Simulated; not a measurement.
Results of a calculation; reference values are marked as such.
Species: Co3+. Configuration: [Ne] 3s2 3p5.75 3d6 4d0.25 (fractional occupations, a model configuration).

Code: a radial shooting solver on a logarithmic mesh with Libxc functionals. Model: non-relativistic Kohn-Sham, MS2 meta-GGA, spin-polarised, spherical densities, point nucleus; open shells are filled with parallel spins first; meta-GGA in the generalised Kohn-Sham scheme.

Energy parts (Ry):
part                       energy
total                 -2759.21934
kinetic                2757.24633
electron-nucleus      -6502.20243
Hartree                1101.64428
exchange-correlation   -115.90752

Orbitals (lengths in bohr, moments of r in powers of bohr; r(max) is where P^2 peaks; r(90%) holds 90 % of the orbital's charge):
orbital  occ.  eigenvalue (Ry)  r(90%)   <1/r>   r(max)
1s up       1        -556.7501   0.101   26.53  0.03750
1s down     1        -556.7362   0.101   26.53  0.03749
2s up       1        -68.63058   0.399   5.721   0.2155
2s down     1        -68.49194   0.398   5.734   0.2153
2p up       3        -59.76033   0.370   5.656   0.1736
2p down     3        -59.62455   0.369   5.666   0.1735
3s up       1        -10.79251    1.15   1.824   0.6739
3s down     1        -10.34994    1.16   1.809   0.6755
3p up       3         -8.09468    1.23   1.704   0.6791
3p down  2.75         -7.64282    1.24   1.686   0.6815
3d up       5         -3.70939    1.52   1.416   0.6502
3d down     1         -3.26365    1.60   1.377   0.6586
4s up       0         -2.47460    3.17  0.5998    1.936
4s down     0         -2.31265    3.23  0.5828    1.979
4p up       0         -1.92059    3.66  0.5202    2.200
4p down     0         -1.77744    3.72  0.5069    2.248
4d up    0.25         -1.17365    5.06  0.3815    3.050

The highest occupied level is 4d up at -15.968 eV. The configuration is held as typed, so some empty levels lie below it. The electron density at the nucleus is 1.338e+04 e/bohr^3. Spin moment in Bohr magnetons: 4.5. The density falls to 0.001 e/bohr^3 at r = 3.04 bohr. The spin density at the nucleus is -1.041 e/bohr^3 (1s -0.244, 2s -2.522, 3s 1.725), a Fermi contact field of -54.6 T. Summed over all electrons, <r^2> = 15.93 bohr^2, which gives a Langevin (diamagnetic) susceptibility term of -12.6 x 10^-6 cm^3/mol.

The run behind this took 0.17 s of wall time on one thread of Arm Neoverse N1. The host was shared with other jobs.
